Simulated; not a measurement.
CH₃, charge -1, singlet, geometry from GFN2-xTB (a gas-phase anion, which may not be bound at this level).

Here is a job for the program.
Input:
```yaml
crystal:
  periodic: [false, false, false]
  atoms:
    - {symbol: C, position_ang: [0.09443537, 0.09844229, 0.10070566]}
    - {symbol: H, position_ang: [-0.62720871, -0.62142525, 0.62463322]}
    - {symbol: H, position_ang: [0.66399153, -0.60849894, -0.59880803]}
    - {symbol: H, position_ang: [-0.60339501, 0.63927042, -0.63005917]}
basis:
  gaussian:
    orbitals: def2-TZVP
hamiltonian:
  xc: {name: BHLYP}
total_charge: -1
accuracy: high
```

**Question.** What does this run give for the total energy, number of basis functions?

**Answer.** 
| Quantity | Result |
|---|---|
| total energy | -39.8039 Eh |
| number of basis functions | 49 |

A gas-phase anion may not be bound at this level; its values then depend on the basis.
